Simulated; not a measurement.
The numbers below are computed, except where a source is named.
Initial-state core-level shifts of neutral fermium when its valence configuration changes from [Rn] 5f12 7s2. Code: a radial shooting solver on a logarithmic mesh with Libxc functionals. Model: scalar-relativistic Kohn-Sham, LDA (Slater exchange, Perdew-Wang correlation), spin-polarised, spherical densities, finite nucleus; open shells are filled with parallel spins first (spin-orbit coupling, left out, can overturn this in heavy ions); Fermi nuclear charge, rms radius 5.89 fm (estimated from 0.836 A^(1/3) + 0.57 fm). Shifts are changes of the shell-averaged eigenvalues in eV (positive: less bound); the change of the density at the nucleus, which sets a Mossbauer isomer shift, is in e/bohr^3, on a base of 1.362e+07.

valence                1s       2s       3p       5d  density at nucleus
5f12 6d1 7s1       +0.178   +0.211   +0.203   +0.234                -255
5f11 7s2 7p1       -8.125   -8.393   -8.664   -8.285                +332
5f13 7s1           +5.016   +5.217   +5.417   +5.242                -412
5f12 7s1 7p1       -1.753   -1.740   -1.729   -1.747                -233
5f11.5 6d0.5 7s2   -2.732   -2.842   -2.981   -2.797                +118
5f11.5 7s2 7p0.5   -3.995   -4.120   -4.246   -4.087                +160
5f10 6d2 7s2      -10.758  -11.255  -11.928  -10.877                +478
5f11 6d2 7s1       -4.615   -4.805   -5.119   -4.663                 -66
5f11 7s1 7p2       -9.602   -9.861  -10.127   -9.755                  +7

Time and hardware: 10 timed runs behind this took 0.46 to 0.93 s of wall time each (median 0.48 s), on one thread (processor not recorded).
